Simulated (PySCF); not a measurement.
H2Al2Br4O2, singlet, at a GFN2-xTB geometry (such geometries of metal compounds can be far from the true shape).

PySCF was given this input:
```python
from pyscf import gto, scf, dft

mol = gto.Mole()
mol.atom = '''
    Al    1.38701009    0.11233552   -0.00946622
    Al   -1.38701009   -0.11233552    0.00946622
    O    -0.09847626    1.21491156   -0.01160430
    H    -0.17618393    2.17359896   -0.02076126
    Br    2.46872936    0.21877286    1.95431315
    Br    2.44502965    0.17919805   -1.98784913
    O     0.09847626   -1.21491156    0.01160430
    H     0.17618393   -2.17359896    0.02076126
    Br   -2.44502965   -0.17919805    1.98784913
    Br   -2.46872936   -0.21877286   -1.95431315
'''
mol.basis = '3-21g'
mol.verbose = 4
mol.build()

mf = dft.UKS(mol)
mf.xc = 'pbe'
mf = mf.density_fit(auxbasis='def2-universal-jkfit')
mf.kernel()
```

Task: Predict the number of basis functions from PySCF with DF-PBE/3-21G.

Result: 136

Task: Give the HOMO energy at the level DF-PBE/3-21G.

Result: -6.90 eV

Task: What is the computed nuclear repulsion energy (DF-PBE/3-21G)?

Result: 2024.7109 Eh

Task: Give the dipole moment at the level DF-PBE/3-21G.

Result: 0.00 D

Task: What is the computed HOMO-LUMO gap (DF-PBE/3-21G)?

Result: 5.29 eV

Task: What Mulliken (on the basis functions themselves) charges in atom order does DF-PBE/3-21G give?

Result: Al1 0.82, Al2 0.82, O3 -0.72, H4 0.45, Br5 -0.27, Br6 -0.27, O7 -0.72, H8 0.45, Br9 -0.27, Br10 -0.27
